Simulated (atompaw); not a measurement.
## u(r) = r·R(r): atom against pseudo-atom (Bk (Z = 97))

Columns: radius, all-electron u(r) and pseudo u(r) of the 7p shell (level -0.95 eV) of berkelium in the configuration [Xe] 4f14 5d10 5f9 6s2 6p6 6d0 7s2 7p0; LDA (PW92), scalar-relativistic, PAW (atompaw) scheme, atompaw 4.2.0.5.

| r (bohr) | all-electron | pseudo |
| --- | --- | --- |
| 0.102 | 0.0507 | -0.0020 |
| 0.204 | -0.0536 | -0.0077 |
| 0.306 | -0.0454 | -0.0170 |
| 0.408 | 0.0450 | -0.0292 |
| 0.510 | 0.0989 | -0.0437 |
| 0.612 | 0.0920 | -0.0596 |
| 0.713 | 0.0456 | -0.0758 |
| 0.815 | -0.0160 | -0.0918 |
| 0.917 | -0.0748 | -0.1062 |
| 1.019 | -0.1217 | -0.1183 |
| 1.121 | -0.1535 | -0.1271 |
| 1.223 | -0.1706 | -0.1319 |
| 1.325 | -0.1745 | -0.1323 |
| 1.427 | -0.1678 | -0.1278 |
| 1.529 | -0.1526 | -0.1183 |
| 1.631 | -0.1311 | -0.1041 |
| 1.733 | -0.1050 | -0.0854 |
| 1.835 | -0.0759 | -0.0628 |
| 1.937 | -0.0449 | -0.0370 |
| 2.038 | -0.0133 | -0.0090 |
| 2.140 | 0.0188 | 0.0209 |
| 2.242 | 0.0507 | 0.0515 |
| 2.344 | 0.0820 | 0.0822 |
| 2.446 | 0.1122 | 0.1122 |
| 2.548 | 0.1412 | 0.1412 |
| 2.650 | 0.1689 | 0.1689 |

How many radial nodes do the two functions have?

The all-electron 7p function has n − l − 1 = 5 (the table is too coarse to show those close to the nucleus); the pseudo-wave has 1, since 1 lower shell of the same l stays in the valence.

Is the pseudo-wave norm-conserving?

No, it belongs to a PAW set: the norm inside the radius is not constrained, and the difference is carried by the augmentation charge.

The atompaw run behind this took 11 s (wall time) on one thread (processor not recorded).
